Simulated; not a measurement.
Gas-phase electronic energies from the program, PBE0-D4/def2-TZVP geometries. CBS: MP2 limit from def2 TZ/QZ plus the TZ coupled-cluster correction, frozen cores. DFT in def2-TZVPP. For Se outer-core shells are correlated without core-valence functions, which leaves a few kJ/mol of doubt a bond. Scalar relativity is left out up to krypton. Each species was taken in one conformer, which may not be the lowest.

Reaction (formal exchange of groups at the Si–Si bond): `FC(F)[SiH2][SiH3]` + `ClB[SeH]` → `[SiH3]B(Cl)[SeH]` + `FC(F)[SiH3]`

(1) Is it downhill or uphill in electronic energy at CCSD(T)/CBS, and by how much? (An estimate is asked.)

(2) What do these levels give: r2SCAN-D4, HF/def2-TZVPP, MP2/def2-TZVPP, SCS-MP2/def2-TZVPP, CCSD(T)/def2-TZVPP, CCSD/CBS(def2)? (An estimate is asked.)

Largest T1 diagnostic among the species: 0.013.

## Answers

(1) Computed: Uphill: ΔE = +3.3 kcal/mol.

(2) The program gave: r2SCAN-D4 4.2, HF/def2-TZVPP 4.3, MP2/def2-TZVPP 2.9, SCS-MP2/def2-TZVPP 2.9, CCSD(T)/def2-TZVPP 3.5, CCSD/CBS(def2) 3.5 kcal/mol.

In def2-TZVPP, CCSD(T) changes the Hartree–Fock value by −0.8 kcal/mol (the triples alone add −0.3 kcal/mol) and MP2 changes it by −1.4 kcal/mol.

Wall times of runs on species here (5 to 11 atoms): PBE0-D4/def2-TZVPP single point (4 runs), 2.3 to 3.5 s each on 2 to 4 threads; PBE0-D4/def2-TZVP vibrational analysis (2 runs), 77 to 90 s each on 2 threads. They ran on AMD EPYC 7B13 or Arm Neoverse V1 (where recorded). Some hosts were shared with other jobs. The program was a development build.
